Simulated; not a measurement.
Consider the ligand exchange at the Si–C bond: `SC[SiH]1CN1` + HCl → `Cl[SiH]1CN1` + CH₃SH.

Program: an electronic-structure code. Geometries: PBE0-D4/def2-TZVP. ΔE: electronic, gas phase. CBS: MP2 limit from def2 TZ/QZ plus the TZ coupled-cluster correction, frozen cores. This one scheme is used for every species. Functionals use def2-TZVPP. B3LYP here is the variant with VWN-RPA as its local correlation; programs differ in this. One conformer a species, not always the lowest.

`SC[SiH]1CN1`:

```xyz
12

S     1.725    1.911   -0.731
C     1.109    0.264   -1.189
Si   -0.553    0.047   -0.379
C    -0.999   -1.304    0.772
N    -0.505   -0.002    1.338
H     1.568    1.757    0.596
H     1.013    0.270   -2.277
H     1.824   -0.513   -0.914
H    -1.633    0.775   -1.083
H    -2.055   -1.530    0.914
H    -0.356   -2.152    0.993
H    -1.138    0.476    1.960
```

HCl:

Z-matrix (Å, degrees):
```
Cl
H 1 1.279
```

`Cl[SiH]1CN1`:

```xyz
8

Cl    1.635   -1.324    1.444
Si   -0.130   -0.632    0.677
C    -0.121    0.957   -0.209
N    -0.317   -0.326   -0.975
H    -1.235   -1.259    1.419
H    -0.956    1.650   -0.273
H     0.848    1.445   -0.313
H     0.275   -0.511   -1.770
```

CH₃SH:

Cartesian coordinates in Å:
```
C -0.421 -0.244 -0.067
S 1.356 0.033 -0.231
H -0.715 -0.349 0.977
H -0.632 -1.181 -0.583
H -0.995 0.551 -0.542
H 1.407 1.190 0.445
```

CCSD(T)/CBS gives -93.6 kJ/mol.

Task: Another level gave -103.5 kJ/mol. Which?
A. CCSD(T)/def2-TZVPP
B. PBE0/def2-TZVPP
C. B3LYP/def2-TZVPP
D. HF/def2-TZVPP

Result: C. B3LYP -103.5, CCSD(T)/def2-TZVPP -90.7, PBE0 -98.0, HF/def2-TZVPP -115.3 kJ/mol.

Largest T1 diagnostic among the species: 0.012.

In def2-TZVPP, CCSD(T) changes the Hartree–Fock value by +24.6 kJ/mol (the triples alone add +3.2 kJ/mol) and MP2 changes it by +22.2 kJ/mol. The D4 term adds +7.6 kJ/mol with B3LYP and +4.5 kJ/mol with PBE0; it sums over pairs of atoms, weighted by their polarisabilities, and B3LYP, whose exchange is more repulsive, gets the larger term.

CCSD(T)/CBS has its own doubt, a few kJ/mol and more with outer-core shells, so smaller differences from it don't rank the levels.

Wall times of runs on species here (2 to 12 atoms): PBE0-D4/def2-TZVPP single point (4 runs), 0.2 to 3.6 s each; PBE0-D4/def2-TZVP vibrational analysis (3 runs), 1.5 s to 2.3 min each; PBE0-D4/def2-TZVP relaxation (4 runs), 0.65 to 43 s each; CCSD(T)/def2-TZVPP single point (4 runs), 0.25 s to 3.4 min each. They ran on 2 to 4 threads of various Arm Neoverse and Intel Xeon processors (where recorded). Some hosts were shared, and the program was a development build.
